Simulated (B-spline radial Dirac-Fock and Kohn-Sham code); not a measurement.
# Magnetic form factor of the 4f shell of Fm⁵³⁺

System: the Fm⁵³⁺ ion, configuration [Kr] 4d10 4f1.

These are calculated numbers from a radial atomic solver; the model is Dirac-Fock densities. ⟨j_K⟩ is the integral of the 4f radial density with the spherical Bessel function j_K(4πsr), s = sin θ/λ.

Hund's rules give S = 1/2, L = 3, J = 5/2 for 4f1, so g = 0.857, and the dipole approximation is F = ⟨j0⟩ + C₂⟨j2⟩ with C₂ = (2 − g)/g = 1.333.

```
s (Å⁻¹)    ⟨j0⟩    ⟨j2⟩    ⟨j4⟩    ⟨j6⟩  F (dipole)
      0  1.0000  0.0000  0.0000  0.0000      1.0000
   0.05  0.9986  0.0006  0.0000  0.0000      0.9993
    0.1  0.9943  0.0023  0.0000  0.0000      0.9973
   0.15  0.9873  0.0051  0.0000  0.0000      0.9940
    0.2  0.9775  0.0090  0.0000  0.0000      0.9894
   0.25  0.9650  0.0139  0.0001  0.0000      0.9835
    0.3  0.9500  0.0198  0.0002  0.0000      0.9764
   0.35  0.9325  0.0266  0.0003  0.0000      0.9680
    0.4  0.9127  0.0343  0.0005  0.0000      0.9584
   0.45  0.8908  0.0427  0.0007  0.0000      0.9477
    0.5  0.8668  0.0518  0.0011  0.0000      0.9358
    0.6  0.8136  0.0715  0.0022  0.0000      0.9090
    0.7  0.7546  0.0927  0.0039  0.0001      0.8782
    0.8  0.6913  0.1146  0.0063  0.0002      0.8441
    0.9  0.6255  0.1362  0.0096  0.0004      0.8070
      1  0.5585  0.1569  0.0137  0.0007      0.7676
    1.1  0.4919  0.1759  0.0187  0.0012      0.7264
    1.2  0.4269  0.1928  0.0246  0.0019      0.6839
    1.4  0.3059  0.2183  0.0386  0.0041      0.5971
    1.6  0.2020  0.2318  0.0546  0.0075      0.5110
```

Radial moments of the shell: ⟨r²⟩ = 0.07719, ⟨r⁴⟩ = 0.009296, ⟨r⁶⟩ = 0.001614 in powers of bohr.
